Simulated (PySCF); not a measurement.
**Two-component Hartree-Fock for Np⁸⁴⁺ (neptunium, charge +84)**

Start: [He] 2s2 2p5; 2p1/2 filled at m_j = -1/2, +1/2; 2p3/2 filled at m_j = -1/2, +1/2, +3/2. Calculated with PySCF 2.14 in an uncontracted even-tempered set (16 s from 82 bohr⁻², ratio 2.4; 14 p from 110 bohr⁻², ratio 2.4; 5 d from 360 bohr⁻², ratio 2.6; 4 f from 540 bohr⁻², ratio 2.6): generalised Hartree-Fock with the X2C-1e Hamiltonian and a Gaussian nucleus; one run each with spin-orbit coupling (SO) switched off, then screened by Boettger's factors.

| spinor shell | electrons | ε, spin-free (eV) | ε, screened SO (eV) | weight of nominal j (screened SO) | rms radius, screened SO (bohr) |
| --- | --- | --- | --- | --- | --- |
| 1s1/2 | 2 | -128798.8 | -128704.7 | 1.000 | 0.0150 |
| 2s1/2 | 2 | -31196.4 | -31169.9 | 1.000 | 0.0597 |
| 2p1/2 | 2 | -27444.2 | -30542.8 | 1.000 | 0.0498 |
| 2p3/2 | 3 | -27444.2 | -26346.6 | 1.000 | 0.0589 |

```csv
quantity,spin-free,screened SO
E (hartree),-17559.10299,-17669.47754
M_J,3/2,3/2
⟨J²⟩,3.750,3.750
⟨L²⟩,2.000,2.076
⟨S²⟩,0.750,0.826
```

Each row is a mean over spinors that exchange with the open shell spreads.

Breit and QED terms are absent; they matter most for the inner s and p1/2 levels.

Densities and radii are taken from the X2C orbitals without a picture-change correction, which distorts them close to the nucleus.

Without spin-orbit coupling the j labels of p, d and f shells carry no meaning; the spin-free column gives the mean over the occupied spinors of each nl shell.
